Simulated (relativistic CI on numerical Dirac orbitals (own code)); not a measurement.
Radial Dirac CI calculation of Sr²²⁺.

Command:

```sh
python run_levels.py task.json out
```

Input:

```
atom Sr  Z=38  charge=22  electrons=16
nucleus A=88  rms_radius_fm=4.2240
hamiltonian dirac-coulomb  breit=off  qed=on  c_scale=1
orbitals kli  potential=per-configuration
slater_scale 1
correlation none
mixing on
grid step=0.0125 r_max=4.9
scf mixing=0.4 start=green max_iterations=150 tolerance=1e-06 node_fill=0.5
configurations
  [Ne] 3s2 3p4
end
```

Output:

```
SCF 1: [Ne] 3s2 3p4
 iter      energy (Ha)   residual   last orbital (Ha)
    1     -2854.039690   3.75e+00    -53.37388
    2     -2871.374751   2.14e+00    -46.12910
    3     -2879.113899   6.22e-02    -38.01273
    4     -2879.148146   3.62e-02    -38.10235
    5     -2879.140611   6.05e-04    -37.94998
    6     -2879.140733   1.05e-04    -37.95232
    7     -2879.140760   9.69e-06    -37.95268
    8     -2879.140758   1.09e-07    -37.95265
orbital energies (Ha): 1s -619.2333  2s -113.6395  2p1/2 -106.7140  2p3/2 -104.1745  3s -40.9301  3p1/2 -38.5018  3p3/2 -37.9527
configuration averages (Ha): Dirac-Coulomb, Breit, QED
  3p4                          -2879.140758    0.000000    1.156029
levels: no., configuration, term, J, E (cm-1), weight
   1 3p4                    3P   2                0.0  0.82
   2 3p4                    3P   0            59271.6  0.63
   3 3p4                    3P   1           107062.2  1.00
   4 3p4                    1D   2           149502.0  0.82
   5 3p4                    1S   0           295697.7  0.63
lowest total energy -2878.417178 Ha
end: converged
```

Against the reference input this run has: node fill of the KLI weights 0.5, Breit term off, SCF tolerance 1e-06. The reference run ends at -2876.787774 Ha with Breit and QED terms.
